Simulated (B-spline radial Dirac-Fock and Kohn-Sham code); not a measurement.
# X-ray form factors of darmstadtium in several charge states

The computed values come from a radial finite-basis atomic code: configuration-average Dirac-Fock orbitals.

Configurations: Ds⁷¹⁺ [Kr] 4d3; Ds⁷²⁺ [Kr] 4d2; Ds⁷⁴⁺ [Ar] 3d10 4s2 4p6; Ds⁷⁵⁺ [Ar] 3d10 4s2 4p5; Ds⁷⁶⁺ [Ar] 3d10 4s2 4p4. The first column is f₀ of Ds⁷¹⁺, the others are differences from it.

```tsv
s (Å⁻¹)	Ds⁷¹⁺	Δ Ds⁷²⁺	Δ Ds⁷⁴⁺	Δ Ds⁷⁵⁺	Δ Ds⁷⁶⁺
0	39.000	-1.000	-3.000	-4.000	-5.000
0.1	38.929	-0.995	-2.985	-3.980	-4.975
0.2	38.717	-0.979	-2.939	-3.920	-4.901
0.3	38.368	-0.954	-2.865	-3.822	-4.780
0.4	37.889	-0.920	-2.764	-3.689	-4.615
0.5	37.288	-0.878	-2.638	-3.523	-4.409
0.7	35.766	-0.772	-2.327	-3.112	-3.899
0.9	33.904	-0.649	-1.960	-2.626	-3.296
1.1	31.817	-0.518	-1.570	-2.109	-2.652
1.4	28.519	-0.329	-1.008	-1.360	-1.717
```
